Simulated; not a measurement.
Reactions of C$_{3}$H$_{7}$BF$_{2}$ (`CC(C)B(F)F`).

Program: an electronic-structure code. Geometries: PBE0-D4/def2-TZVP. ΔE: electronic, gas phase. CCSD(T)/CBS adds triple-zeta CCSD(T) − MP2 to the extrapolated MP2 energy (def2 sets, frozen cores). This one scheme is used for every species. Functionals use def2-TZVPP. B3LYP here is the variant with VWN-RPA as its local correlation; programs differ in this. Elements past krypton have def2 core potentials. For Se, Sn outer-core shells are correlated without core-valence functions, which leaves a few kJ/mol of doubt a bond. Scalar relativity is left out up to krypton. Each species was taken in one conformer, which may not be the lowest.

```
                                                        reaction  CCSD(T)/CBS(def2) (kJ/mol)
  `CC(C)B(F)F` + `C[NH][AlH][F]` → `C[N](C)[AlH][F]` + `CCB(F)F`                           ?
                  `CC(C)B(F)F` + `C[SeH]` → `C[Se]B(F)F` + `CCC`                         -55
                      `CC(C)B(F)F` + H₂Se → `FB(F)[SeH]` + `CCC`                         -50
`CC(C)B(F)F` + `O=C=[N][SnH3]` → `O=C=NB(F)F` + `C[CH](C)[SnH3]`                           ?
                        `CC(C)B(F)F` + CH₃OH → `COB(F)F` + `CCC`                        -129
   `CC(C)B(F)F` + `CC(=O)OC(C)C` → `CC(=O)OB(F)F` + `CC(C)C(C)C`                        -106
```

Problem. Fill in the missing values. (An estimate is asked.)

Solution. The calculation gave: `CC(C)B(F)F` + `C[NH][AlH][F]` → `C[N](C)[AlH][F]` + `CCB(F)F`: +24.1 kJ/mol; `CC(C)B(F)F` + `O=C=[N][SnH3]` → `O=C=NB(F)F` + `C[CH](C)[SnH3]`: -16.5 kJ/mol.

Largest T1 diagnostic: 0.016, for `O=C=[N][SnH3]`.

Wall-clock times of runs on species here (3 to 20 atoms): PBE0-D4/def2-TZVPP single point (17 runs), 0.56 to 3 s each on 2 to 4 threads, plus one NVIDIA H100 GPU for 2 of the runs; PBE0-D4/def2-TZVP vibrational analysis (15 runs), 4.5 s to 3.1 min each on 2 to 4 threads. They ran on various AMD EPYC, Arm Neoverse and Intel Xeon processors (where recorded). Some hosts and some GPUs were shared, so the times are rough. The program was a development build.
